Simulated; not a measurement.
# Molecular dynamics of H₁₂O₄Si₅

input.yaml

```yaml
crystal:
  periodic: [false, false, false]
  atoms:
    - { symbol: Si, position_ang: [-0.762633, -0.767313, 0.303975] }
    - { symbol: O, position_ang: [-0.787277, -0.608826, 1.953838] }
    - { symbol: Si, position_ang: [-0.499815, 0.368011, 3.320666] }
    - { symbol: H, position_ang: [-1.79929, 0.952252, 3.784554] }
    - { symbol: H, position_ang: [0.079953, -0.493086, 4.429751] }
    - { symbol: H, position_ang: [0.479062, 1.499624, 3.00399] }
    - { symbol: O, position_ang: [0.858171, -0.930821, -0.113299] }
    - { symbol: Si, position_ang: [2.380065, -0.641061, -0.751861] }
    - { symbol: H, position_ang: [2.851693, -1.801158, -1.593584] }
    - { symbol: H, position_ang: [2.366748, 0.623685, -1.563236] }
    - { symbol: H, position_ang: [3.407135, -0.486821, 0.324594] }
    - { symbol: O, position_ang: [-1.430379, 0.6197, -0.325082] }
    - { symbol: Si, position_ang: [-2.060093, 1.6856, -1.475673] }
    - { symbol: H, position_ang: [-3.112158, 2.533682, -0.956407] }
    - { symbol: H, position_ang: [-1.032831, 2.595691, -1.980224] }
    - { symbol: H, position_ang: [-2.577664, 1.004052, -2.6521] }
    - { symbol: O, position_ang: [-1.65414, -2.127017, -0.173205] }
    - { symbol: Si, position_ang: [-2.295634, -3.67923, -0.236755] }
    - { symbol: H, position_ang: [-3.132438, -3.913041, 0.972032] }
    - { symbol: H, position_ang: [-3.098239, -3.772226, -1.529529] }
    - { symbol: H, position_ang: [-1.225037, -4.705256, -0.283062] }
basis:
  gaussian: { orbitals: "6-31G" }
hamiltonian:
  xc: pbe0
  dispersion: d4
md:
  timestep: 0.5
  n_steps: 150
  ensemble: nve
  temperature: 500.0
  initial_velocities: maxwell_boltzmann
  seed: 443522
```

Run as:

```bash
$ dft run input.yaml --threads 4 --pin off --max-ram 5120MiB --backend cpu --events-out ev --progress --plain --runs-dir out
```

It goes on from the last frame of an earlier run, with new velocities.

Output, in part (step lines, the closing report, with atoms numbered from 0):

```
md step     0: t =     0.00 fs  T =   500.0 K  F+E_penalty+E_count = -47743.46078178 eV  E_kin = 1.227970 eV  conserved = -47742.23281179 eV  (30 SCF iters)
[... lines left out ...]
Total energy: -47743.29969155 eV, -1754.5339020937 hartree
Atom 0 at    -0.646216    -0.635575     0.193388 Å, force    -0.235454     1.619500    -0.105012 eV/Å
Atom 1 at    -0.885892    -0.184280     1.770432 Å, force    -0.010056     0.461627     0.529041 eV/Å
Atom 2 at    -0.627148     0.154881     3.442591 Å, force    -0.435501    -1.625993    -1.505859 eV/Å
Atom 3 at    -1.953722     0.146402     4.122734 Å, force    -0.062874    -0.074033     0.204231 eV/Å
Atom 4 at     0.344545    -0.878620     3.942474 Å, force    -0.143282     0.002524     0.261403 eV/Å
Atom 5 at    -0.022456     1.436604     3.474585 Å, force     0.708489     1.640960     0.328794 eV/Å
Atom 6 at     0.948801    -0.733298    -0.151067 Å, force     0.214110     0.171429     0.093827 eV/Å
Atom 7 at     2.510567    -0.955590    -0.678883 Å, force     0.829927     0.225784     0.808064 eV/Å
Atom 8 at     2.733215    -2.285999    -1.207474 Å, force    -0.145265    -0.963225    -0.730227 eV/Å
Atom 9 at     2.914891     0.091592    -1.640036 Å, force     0.025989     0.303322    -0.309670 eV/Å
Atom 10 at     3.490742    -0.979835     0.475130 Å, force    -0.187458     0.355381     0.074380 eV/Å
Atom 11 at    -1.353454     0.415661    -0.930418 Å, force     0.016880    -0.067992     0.568530 eV/Å
Atom 12 at    -2.402725     1.704894    -1.318113 Å, force    -0.264326    -0.450386    -0.506069 eV/Å
Atom 13 at    -2.157488     2.814893    -0.380492 Å, force    -0.019511     0.444094     0.407981 eV/Å
Atom 14 at    -2.101065     2.192983    -2.714025 Å, force     0.049449    -0.122081     0.098621 eV/Å
Atom 15 at    -3.889180     1.312338    -1.302693 Å, force     0.520875     0.014337     0.124951 eV/Å
Atom 16 at    -1.324753    -2.074890     0.015269 Å, force    -1.346694    -2.553472    -0.425940 eV/Å
Atom 17 at    -2.249425    -3.504144    -0.188403 Å, force     0.525641     0.871121    -0.159594 eV/Å
Atom 18 at    -3.195651    -3.641991     0.963684 Å, force     0.055847    -0.153561     0.163874 eV/Å
Atom 19 at    -3.101297    -3.389924    -1.430432 Å, force     0.150295    -0.061412     0.018988 eV/Å
Atom 20 at    -1.250825    -4.628021    -0.306101 Å, force    -0.247080    -0.037924     0.059683 eV/Å
Dipole moment:    -0.094934    -0.041859     0.274740 e Å
```

The steps, from the saved trajectory:

```json
{"time (fs)": "0.0", "T (K)": "500", "potential energy less start (eV)": "0.000", "conserved less start (meV/atom)": "0.00"}
{"time (fs)": "2.5", "T (K)": "399", "potential energy less start (eV)": "0.250", "conserved less start (meV/atom)": "0.08"}
{"time (fs)": "5.0", "T (K)": "345", "potential energy less start (eV)": "0.382", "conserved less start (meV/atom)": "0.05"}
{"time (fs)": "7.5", "T (K)": "296", "potential energy less start (eV)": "0.502", "conserved less start (meV/atom)": "0.05"}
{"time (fs)": "10.0", "T (K)": "249", "potential energy less start (eV)": "0.618", "conserved less start (meV/atom)": "0.09"}
{"time (fs)": "12.5", "T (K)": "314", "potential energy less start (eV)": "0.457", "conserved less start (meV/atom)": "0.06"}
{"time (fs)": "15.0", "T (K)": "414", "potential energy less start (eV)": "0.212", "conserved less start (meV/atom)": "-0.01"}
{"time (fs)": "17.5", "T (K)": "380", "potential energy less start (eV)": "0.297", "conserved less start (meV/atom)": "0.07"}
{"time (fs)": "20.0", "T (K)": "379", "potential energy less start (eV)": "0.299", "conserved less start (meV/atom)": "0.05"}
{"time (fs)": "22.5", "T (K)": "371", "potential energy less start (eV)": "0.317", "conserved less start (meV/atom)": "0.03"}
{"time (fs)": "25.0", "T (K)": "308", "potential energy less start (eV)": "0.473", "conserved less start (meV/atom)": "0.06"}
{"time (fs)": "27.5", "T (K)": "294", "potential energy less start (eV)": "0.508", "conserved less start (meV/atom)": "0.10"}
{"time (fs)": "30.0", "T (K)": "391", "potential energy less start (eV)": "0.267", "conserved less start (meV/atom)": "-0.01"}
{"time (fs)": "32.5", "T (K)": "381", "potential energy less start (eV)": "0.294", "conserved less start (meV/atom)": "0.07"}
{"time (fs)": "35.0", "T (K)": "400", "potential energy less start (eV)": "0.247", "conserved less start (meV/atom)": "0.05"}
{"time (fs)": "37.5", "T (K)": "427", "potential energy less start (eV)": "0.181", "conserved less start (meV/atom)": "0.02"}
{"time (fs)": "40.0", "T (K)": "367", "potential energy less start (eV)": "0.328", "conserved less start (meV/atom)": "0.03"}
{"time (fs)": "42.5", "T (K)": "285", "potential energy less start (eV)": "0.530", "conserved less start (meV/atom)": "0.10"}
{"time (fs)": "45.0", "T (K)": "330", "potential energy less start (eV)": "0.417", "conserved less start (meV/atom)": "0.02"}
{"time (fs)": "47.5", "T (K)": "345", "potential energy less start (eV)": "0.383", "conserved less start (meV/atom)": "0.06"}
{"time (fs)": "50.0", "T (K)": "383", "potential energy less start (eV)": "0.288", "conserved less start (meV/atom)": "0.06"}
{"time (fs)": "52.5", "T (K)": "457", "potential energy less start (eV)": "0.106", "conserved less start (meV/atom)": "0.03"}
{"time (fs)": "55.0", "T (K)": "453", "potential energy less start (eV)": "0.116", "conserved less start (meV/atom)": "0.02"}
{"time (fs)": "57.5", "T (K)": "365", "potential energy less start (eV)": "0.333", "conserved less start (meV/atom)": "0.07"}
{"time (fs)": "60.0", "T (K)": "332", "potential energy less start (eV)": "0.413", "conserved less start (meV/atom)": "0.03"}
{"time (fs)": "62.5", "T (K)": "284", "potential energy less start (eV)": "0.531", "conserved less start (meV/atom)": "0.05"}
{"time (fs)": "65.0", "T (K)": "256", "potential energy less start (eV)": "0.601", "conserved less start (meV/atom)": "0.09"}
{"time (fs)": "67.5", "T (K)": "335", "potential energy less start (eV)": "0.405", "conserved less start (meV/atom)": "0.04"}
{"time (fs)": "70.0", "T (K)": "402", "potential energy less start (eV)": "0.242", "conserved less start (meV/atom)": "0.03"}
{"time (fs)": "72.5", "T (K)": "414", "potential energy less start (eV)": "0.213", "conserved less start (meV/atom)": "0.05"}
{"time (fs)": "75.0", "T (K)": "435", "potential energy less start (eV)": "0.161", "conserved less start (meV/atom)": "0.03"}
```

All steps were run. The conserved energy stayed within 0.11 meV per atom of its start (net change 0.028 meV per atom), so the integration is sound. A run of 0.075 ps of so small a system gives no equilibrium averages. Limits of this set-up: no polarisation functions.

The same pairs are bonded in the first frame and the last. Pairs count as bonded within 1.25 times the sum of covalent radii (0.12 Å more for H–H).

Last frame:

```xyz
21
Properties=species:S:1:pos:R:3
Si -0.646 -0.636 0.193
O -0.886 -0.184 1.770
Si -0.627 0.155 3.443
H -1.954 0.146 4.123
H 0.344 -0.879 3.942
H -0.022 1.437 3.475
O 0.949 -0.733 -0.151
Si 2.511 -0.956 -0.679
H 2.733 -2.286 -1.208
H 2.915 0.092 -1.640
H 3.491 -0.980 0.475
O -1.353 0.416 -0.930
Si -2.403 1.705 -1.318
H -2.158 2.815 -0.381
H -2.101 2.193 -2.714
H -3.889 1.312 -1.303
O -1.325 -2.075 0.015
Si -2.249 -3.504 -0.188
H -3.196 -3.642 0.964
H -3.101 -3.390 -1.430
H -1.251 -4.628 -0.306
```

Time of the run: 14 min on 4 threads of Arm Neoverse V1, on a shared host, peak memory 0.44 GiB.
